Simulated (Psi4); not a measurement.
The Psi4 input:
```
memory 2 GB

molecule {
0 3
Sb   -0.09185253    0.05664473    0.05583195
F    -1.71490896   -1.43900085   -0.07563414
F     0.77886983    2.01073678    0.64213093
F     1.45653683   -0.89272271   -0.88287786
}

set {
  basis sto-3g
  reference uhf
  scf_type pk
  stability_analysis follow
}

energy('scf')
print_variables()
```

### Question
What does this run give for the nuclear repulsion energy, number of basis functions, total energy, <S^2>, dipole moment?

### Answer

The nuclear repulsion energy comes out as 373.8066 Eh. The number of basis functions is 42. The total energy comes out as -6545.335223 Ha and the <S^2> is 2.377. The dipole moment comes out as 0.05 D.

These values belong to the state on which the SCF converged, which isn't shown to be the lowest.
